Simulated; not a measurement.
Reactions of `[OH][In]([SH])[SH]`.

Computed with an electronic-structure code on PBE0-D4/def2-TZVP structures; ΔE is electronic, products minus reactants. CBS: MP2 limit from def2 TZ/QZ plus the TZ coupled-cluster correction, frozen cores. def2 core potentials past Kr. For Br, Ga, Hf, In, Ta outer-core shells are correlated without core-valence functions, which leaves a few kJ/mol of doubt a bond. Scalar relativity is left out up to krypton. One conformer a species, not always the lowest.

**Question.** Order these by ΔE at CCSD(T)/CBS, lowest first. (Estimate.)
A. `[OH][In]([SH])[SH]` + `O[Si]Br` → `[OH][In]([OH])[SH]` + `S[Si]Br`
B. `[OH][In]([SH])[SH]` + `[NH2][In]([SH])[Br]` → `[OH][In]([SH])[Br]` + `[NH2][In]([SH])[SH]`
C. `[OH][In]([SH])[SH]` + `CB[SiH2]SC` → `[CH3][In]([SH])[SH]` + `CS[SiH2]BO`
D. `[OH][In]([SH])[SH]` + `[NH2][Hf]([F])([Cl])[Br]` → `[NH2][In]([SH])[SH]` + `[OH][Hf]([F])([Cl])[Br]`
E. `[OH][In]([SH])[SH]` + `[CH2]1[AlH][SiH2]1` → `[OH][InH][SH]` + `[SH][Al]1[CH2][SiH2]1`
F. `[OH][In]([SH])[SH]` + `[NH2][Ga]([F])[Cl]` → `[NH2][In]([OH])[SH]` + `[F][Ga]([SH])[Cl]`
G. `[OH][In]([SH])[SH]` + `[OH][Ta]([OH])([OH])([Cl])[Cl]` → `[SH][In]([SH])[Cl]` + `[OH][Ta]([OH])([OH])([OH])[Cl]`

**Answer.** C (-89.3 kJ/mol), G (-70.0 kJ/mol), D (-46.4 kJ/mol), E (-31.2 kJ/mol), B (+3.7 kJ/mol), F (+36.5 kJ/mol), A (+101.0 kJ/mol).

Largest T1 diagnostic: 0.018, for `[OH][Ta]([OH])([OH])([OH])[Cl]`.

Wall times of runs on species here (4 to 14 atoms): PBE0-D4/def2-TZVP relaxation (21 runs), 13 to 86 s each on 2 to 8 threads, plus one NVIDIA H100 GPU for 2 of the runs; PBE0-D4/def2-TZVP vibrational analysis (17 runs), 37 s to 4.3 min each on 2 to 8 threads. They ran on various AMD EPYC, Arm Neoverse and Intel Xeon processors (where recorded). Some hosts and some GPUs were shared, so the times are rough. The program was a development build.
